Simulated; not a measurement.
Consider the redistribution: `O[SiH](F)C[SiH3]` + `OBCBr` → `OB[SiH](O)F` + `[SiH3]CCBr`.

Program: an electronic-structure code. Geometries: PBE0-D4/def2-TZVP. ΔE: electronic, gas phase. CCSD(T)/CBS is the MP2 limit (def2-TZVPP, def2-QZVPP) plus CCSD(T) − MP2 in def2-TZVPP, frozen cores. DFT in def2-TZVPP. For Br outer-core shells are correlated without core-valence functions, which leaves a few kJ/mol of doubt a bond. Scalar relativity is left out up to krypton. One conformer a species, not always the lowest.

```csv
level,ΔE (eV)
PBE,0.91
MP2/CBS(def2),1.06
```

What does CCSD(T)/CBS give? (Estimate.)

The program gave: +1.01 eV. The listed levels differ from it by -0.10, 0.05 eV.

Largest T1 diagnostic among the species: 0.013.

From PBE to PBE0 (25 % exact exchange), in def2-TZVPP and without D4, ΔE moves by +0.05 eV.

CCSD(T)/CBS has its own doubt, a few kJ/mol and more with outer-core shells, so smaller differences from it don't rank the levels.

Wall-clock times of runs on species here: CCSD(T)/def2-TZVPP single point (4 runs), 84 s to 4.8 min each. They ran on 2 to 4 threads of various AMD EPYC and Arm Neoverse processors. Shared hosts; development build.
